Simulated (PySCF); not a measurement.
Isomers of C6H9Cl, one GFN2-xTB conformer each. Single-point energies are computed at PBE0/pcSseg-1 (PySCF, gas phase, no added dispersion term), electronic only.

| SMILES | GFN2-xTB relative energy (kcal/mol) |
| --- | --- |
| CC1=CC[C@@H](Cl)C1 | 0.0 |
| C[C@]12C[C@](Cl)(C1)C2 | 25.6 |
| CC1=C(C)[C@@H](Cl)C1 | 17.6 |
| ClCC[C@@H]1[C@H]2C[C@@H]12 | 42.9 |
| C=C1CC[C@@H](Cl)C1 | 2.1 |

Conformers: `[CH3:1][C:2]1=[CH:3][CH2:4][C@@H:5]([Cl:6])[CH2:7]1` with C2–C3–C4–C5 -12°, C3–C4–C5–Cl6 -99°, C4–C5–C7–C2 -19°, C1–C2–C7–C5 -168°; `[Cl:1][CH2:2][CH2:3][C@@H:4]1[C@H:5]2[CH2:6][C@@H:7]12` with Cl1–C2–C3–C4 180°, C2–C3–C4–C5 -84°; `[CH2:1]=[C:2]1[CH2:3][CH2:4][C@@H:5]([Cl:6])[CH2:7]1` with C1–C2–C3–C4 -167°, C2–C3–C4–C5 -31°, C3–C4–C5–Cl6 -81°, C4–C5–C7–C2 -29°.

Problem. What does PBE0/pcSseg-1 give for the same structures?

Solution. 
| SMILES | PBE0/pcSseg-1 E (Eh) | PBE0/pcSseg-1 (kcal/mol) | GFN2-xTB (kcal/mol) | point group |
| --- | --- | --- | --- | --- |
| CC1=CC[C@@H](Cl)C1 | -693.76154 | 0.0 | 0.0 | C1 |
| C=C1CC[C@@H](Cl)C1 | -693.75637 | 3.2 | 2.1 | C1 |
| CC1=C(C)[C@@H](Cl)C1 | -693.73527 | 16.5 | 17.6 | C1 |
| C[C@]12C[C@](Cl)(C1)C2 | -693.70949 | 32.7 | 25.6 | C3v |
| ClCC[C@@H]1[C@H]2C[C@@H]12 | -693.69536 | 41.5 | 42.9 | C1 |

Both levels put the same isomer lowest; measured from each level's own lowest isomer, the values differ by up to 7.1 kcal/mol (C[C@]12C[C@](Cl)(C1)C2: 25.6 against 32.7). As drawn, the lowest has a C=C bond outside aromatic rings, which the highest lacks; the highest has a three-membered ring, which the lowest lacks.

Problem. Which frontier levels, dipoles and rotational constants go with these structures?

Solution. 
```json
{"SMILES": "CC1=CC[C@@H](Cl)C1", "HOMO (eV, PBE0/pcSseg-1)": "-6.96", "LUMO (eV)": "0.60", "dipole (D)": "2.27", "A, B, C (MHz)": "4064, 1474, 1286"}
{"SMILES": "C=C1CC[C@@H](Cl)C1", "HOMO (eV, PBE0/pcSseg-1)": "-7.15", "LUMO (eV)": "0.09", "dipole (D)": "2.07", "A, B, C (MHz)": "3832, 1584, 1413"}
{"SMILES": "CC1=C(C)[C@@H](Cl)C1", "HOMO (eV, PBE0/pcSseg-1)": "-6.98", "LUMO (eV)": "0.31", "dipole (D)": "2.59", "A, B, C (MHz)": "3527, 1518, 1172"}
{"SMILES": "C[C@]12C[C@](Cl)(C1)C2", "HOMO (eV, PBE0/pcSseg-1)": "-8.08", "LUMO (eV)": "1.29", "dipole (D)": "2.55", "A, B, C (MHz)": "6053, 1337, 1337"}
{"SMILES": "ClCC[C@@H]1[C@H]2C[C@@H]12", "HOMO (eV, PBE0/pcSseg-1)": "-7.40", "LUMO (eV)": "0.91", "dipole (D)": "2.12", "A, B, C (MHz)": "10194, 799.6, 783.6"}
```

Problem. As an exercise, what shares would exp(−E/RT) give at 1000 K from these electronic energies alone (no entropy, no degeneracies)?

Solution. RT = 1.987 kcal/mol: CC1=CC[C@@H](Cl)C1 83.6 %, C=C1CC[C@@H](Cl)C1 16.4 %, CC1=C(C)[C@@H](Cl)C1 under 0.1 %, C[C@]12C[C@](Cl)(C1)C2 under 0.1 %, ClCC[C@@H]1[C@H]2C[C@@H]12 under 0.1 %.

Cost: 5 timed runs behind this (PBE0/pcSseg-1 NMR shielding; inputs of 16 atoms) took 15 to 38 s of wall time each (median 24 s), on one thread of AMD EPYC 9R14 (where recorded). Some hosts were shared with other jobs, which can slow a run.
